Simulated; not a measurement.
Hs2+, 106 electrons, occupied as [Rn] 5f14 6d5 7s1. Calculated with a radial shooting solver on a logarithmic mesh with Libxc functionals: scalar-relativistic Kohn-Sham, OLYP, spin-unpolarised, spherical densities, point nucleus.

Normalised radial functions P(r) = r R(r), r in bohr:

```
   r/bohr * 5p, o 5d, + 6p (the largest magnitude, 1.61, reaches the edge; | marks zero, & curves that meet)
0.0008573                             &
 0.001171                             &
   0.0016                             &
 0.002168                             &*
 0.002962                             &*
 0.004047                             o+*
 0.005485                             o+*
 0.007493                             o + *
  0.01024                             o +  *
  0.01387                             |o +   *
  0.01895                             | o+    *
  0.02589                             |  o+   *
  0.03509                             |  +  &
  0.04794                             &        o
  0.06549                     *    +  |          o
  0.08876                 *      +    |        o
   0.1213                        *  + |o
   0.1657                   o         |   +    *
   0.2245               o             |      +        *
   0.3067                         o   + *
    0.419         *          +        |              o
   0.5679  *                    +     |                        o
   0.7759             *               |       +           o
     1.06                        *    |        o       +
    1.437                            *| o            +
    1.962                             &       +
    2.681                             & +
    3.634                             &
    4.964                             &
    6.782                             &
```

5p: eigenvalue -429.48 eV, 3 radial nodes at r = 0.0480, 0.137, 0.317 bohr, <r> = 0.560 bohr, 90 % of the charge inside 0.793 bohr. 5d: eigenvalue -238.28 eV, 2 radial nodes at r = 0.126, 0.331 bohr, <r> = 0.636 bohr, 90 % of the charge inside 0.919 bohr. 6p: eigenvalue -66.548 eV, 4 radial nodes at r = 0.0478, 0.135, 0.304, 0.658 bohr, <r> = 1.28 bohr, 90 % of the charge inside 1.84 bohr.

Timing: the calculation behind this took 0.23 s on one thread (processor not recorded).
